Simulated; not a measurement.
Reactions of C$_{2}$H$_{6}$F$_{3}$NSn (`C[N](C)[Sn]([F])([F])[F]`).

Program: an electronic-structure code. Geometries: PBE0-D4/def2-TZVP. ΔE: electronic, gas phase. CCSD(T)/CBS adds triple-zeta CCSD(T) − MP2 to the extrapolated MP2 energy (def2 sets, frozen cores). This one scheme is used for every species. Functionals use def2-TZVPP. Elements past krypton have def2 core potentials. For Br, Se, Sn, Ti outer-core shells are correlated without core-valence functions, which leaves a few kJ/mol of doubt a bond. Scalar relativity is left out up to krypton. One conformer a species, not always the lowest.

```csv
reaction,ωB97X-V (kcal/mol),HF/CBS(def2) (kcal/mol),PBE-D4 (kcal/mol)
`C[N](C)[Sn]([F])([F])[F]` + H₂S → `[F][Sn]([F])([F])[SH]` + `CNC`,-13.3,-15.7,-14.7
`C[N](C)[Sn]([F])([F])[F]` → F₂ + `C[N](C)[Sn][F]`,141.3,155.5,126.9
`C[N](C)[Sn]([F])([F])[F]` + HBr → `[F][Sn]([F])([F])[Br]` + `CNC`,-20.0,-25.1,-20.2
`C[N](C)[Sn]([F])([F])[F]` + `C[O][Ti]([F])([Cl])[SeH]` → `C[O][Sn]([F])([F])[F]` + `C[N](C)[Ti]([F])([Cl])[SeH]`,10.5,12.9,9.7
```

Question: Give the CCSD(T)/CBS values in the same order. (An estimate is asked.)

Answer: The calculation gave: -12.2, 143.1, -18.9, 7.9 kcal/mol.

Largest T1 diagnostic: 0.023, for `C[O][Ti]([F])([Cl])[SeH]`.

Wall times of runs on species here: PBE0-D4/def2-TZVP vibrational analysis (9 runs), 1.4 s to 3.2 min each. They ran on 2 to 4 threads of AMD EPYC 7R13 or Arm Neoverse V1 (where recorded), plus one NVIDIA H100 GPU for one of the runs. Some shared hosts and GPUs; development build.
